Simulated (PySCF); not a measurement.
Species: C2H10BN.
Numbering: `[CH3:1][CH2:2][BH2-:3][NH3+:4]` (hydrogens: H5, H6, H7 on C1; H8, H9 on C2; H10, H11 on B3; H12, H13, H14 on N4)

A GFN2-xTB structure was refined with PBE0-D3(BJ)/def2-SVP geometry optimisation, gas phase in PySCF 2.14.0. Its GFN2-xTB values:

```
coordinate  GFN2-xTB
     C1–C2   1.531 Å
     C1–H5   1.088 Å
     C2–B3   1.627 Å
     C2–H8   1.096 Å
     B3–N4   1.654 Å
    B3–H10   1.193 Å
    B3–H11   1.192 Å
    N4–H12   1.014 Å
  C2–C1–H6    111.4°
  C2–B3–N4    105.5°
 C2–B3–H10    112.9°
  B3–C2–H9    108.7°
 B3–N4–H12    108.3°
  H6–C1–H7    107.1°
  H8–C2–H9    105.7°
H12–N4–H13    110.0°
```

Problem. How do these coordinates change at the PBE0-D3(BJ)/def2-SVP level?

Solution. 
```json
{"coordinate": "B3–H11", "PBE0-D3(BJ)/def2-SVP (Å or °)": "1.231", "change": "+0.039"}
{"coordinate": "B3–H10", "PBE0-D3(BJ)/def2-SVP (Å or °)": "1.229", "change": "+0.036"}
{"coordinate": "C1–H5", "PBE0-D3(BJ)/def2-SVP (Å or °)": "1.103", "change": "+0.015"}
{"coordinate": "C2–B3", "PBE0-D3(BJ)/def2-SVP (Å or °)": "1.614", "change": "-0.013"}
{"coordinate": "C2–H8", "PBE0-D3(BJ)/def2-SVP (Å or °)": "1.109", "change": "+0.013"}
{"coordinate": "B3–N4", "PBE0-D3(BJ)/def2-SVP (Å or °)": "1.643", "change": "-0.011"}
{"coordinate": "N4–H12", "PBE0-D3(BJ)/def2-SVP (Å or °)": "1.021", "change": "+0.007"}
{"coordinate": "C1–C2", "PBE0-D3(BJ)/def2-SVP (Å or °)": "1.527", "change": "-0.004"}
{"coordinate": "B3–N4–H12", "PBE0-D3(BJ)/def2-SVP (Å or °)": "111.1", "change": "+2.8"}
{"coordinate": "H12–N4–H13", "PBE0-D3(BJ)/def2-SVP (Å or °)": "107.6", "change": "-2.4"}
{"coordinate": "C2–B3–N4", "PBE0-D3(BJ)/def2-SVP (Å or °)": "107.7", "change": "+2.2"}
{"coordinate": "C2–C1–H6", "PBE0-D3(BJ)/def2-SVP (Å or °)": "113.3", "change": "+1.9"}
{"coordinate": "B3–C2–H9", "PBE0-D3(BJ)/def2-SVP (Å or °)": "106.9", "change": "-1.8"}
{"coordinate": "H6–C1–H7", "PBE0-D3(BJ)/def2-SVP (Å or °)": "105.6", "change": "-1.5"}
{"coordinate": "C2–B3–H10", "PBE0-D3(BJ)/def2-SVP (Å or °)": "114.3", "change": "+1.4"}
{"coordinate": "H8–C2–H9", "PBE0-D3(BJ)/def2-SVP (Å or °)": "104.4", "change": "-1.3"}
```

The energy falls by 1.9 kcal/mol over 4 energy and gradient evaluations, the largest force component goes from 0.0154 to 2.4e-04 Eh/bohr, and the atoms move by 0.046 Å rms after alignment. The bond that changes most is B3–H11 (four-coordinate boron to B–H hydrogen), which lengthens by 0.039 Å. Bonds longer at the end by more than 0.005 Å: 10 of 13; shorter: 2. Rotational constants go from 11936, 4546, 3816 to 11999, 4462, 3759 MHz.

The run used 106 basis functions and 24 SCF cycles in all.

Stationary, but not proved a minimum. The numbers are those of one conformer.

Shape of the structure used: `[CH3:1][CH2:2][BH2-:3][NH3+:4]`: C1–C2–B3–N4 -62°.

Timing: the PBE0-D3(BJ)/def2-SVP geometry optimisation behind this (14 atoms in its input) took 13 s of wall time on one thread (processor not recorded).
